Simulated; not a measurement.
Two isomers of C2H6FGaO: A = `[CH3][GaH][O]CF`, B = `CC[O][GaH][F]`.

Calculated with an electronic-structure code (gas phase, PBE0-D4/def2-TZVP geometries, no zero-point term in ΔE). CBS: MP2 limit from def2 TZ/QZ plus the TZ coupled-cluster correction, frozen cores. Functionals use def2-TZVPP. B3LYP here is the variant with VWN-RPA as its local correlation; programs differ in this. For Ga outer-core shells are correlated without core-valence functions, which leaves a few kJ/mol of doubt a bond. Scalar relativity is left out up to krypton. Each species was taken in one conformer, which may not be the lowest.

Question: Which is lower in electronic energy at CCSD(T)/CBS, and by how much? (Best estimate.)

Answer: the program gave: B, by 25.3 kcal/mol.

Question: Give E(B) − E(A) in kcal/mol with r2SCAN-D4, MP2/def2-TZVPP, B3LYP, HF/def2-TZVPP, PBE-D4, PBE0-D4, B3LYP-D4. (An estimate is asked.)

Answer: the program gave: r2SCAN-D4 -24.6, MP2/def2-TZVPP -26.9, B3LYP -24.4, HF/def2-TZVPP -25.7, PBE-D4 -23.3, PBE0-D4 -23.6, B3LYP-D4 -24.5. None reverses the order clearly.

Largest T1 diagnostic: 0.014.

Wall-clock times of runs on species here (11 atoms): PBE-D4/def2-TZVPP single point (2 runs), 2.8 to 2.9 s each; CCSD(T)/def2-TZVPP single point (2 runs), 5.2 min each. They ran on 4 threads of Arm Neoverse V1 or Arm Neoverse V2. The hosts were shared, and the program was a development build.
